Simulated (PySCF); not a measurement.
Na₂, charge +1, doublet, at a GFN2-xTB geometry (such geometries of metal compounds can be far from the true shape) (a state made from the parent by changing its charge; the spin is typed, not shown lowest).

The PySCF input:
```python
from pyscf import gto, scf, dft

mol = gto.M(
    atom='''
Na   -0.000000   -0.000000   -1.650642
Na    0.000000    0.000000    1.650642
''',
    basis='aug-cc-pvdz',
    charge=1,
    spin=1,
    verbose=4,
)

mf = dft.UKS(mol)
mf.xc = 'b3lyp'
mf.grids.atom_grid = (99, 590)
mf.grids.prune = None
mf.kernel()
```

Question: What is the computed number of basis functions (PySCF with B3LYP/aug-cc-pVDZ)?

Answer: 54

Question: Predict the total energy from B3LYP/aug-cc-pVDZ.

Answer: -324.4196 Eh

Question: Give the HOMO energy at the level B3LYP/aug-cc-pVDZ.

Answer: -8.56 eV

These values belong to the state on which the SCF converged, which isn't shown to be the lowest.
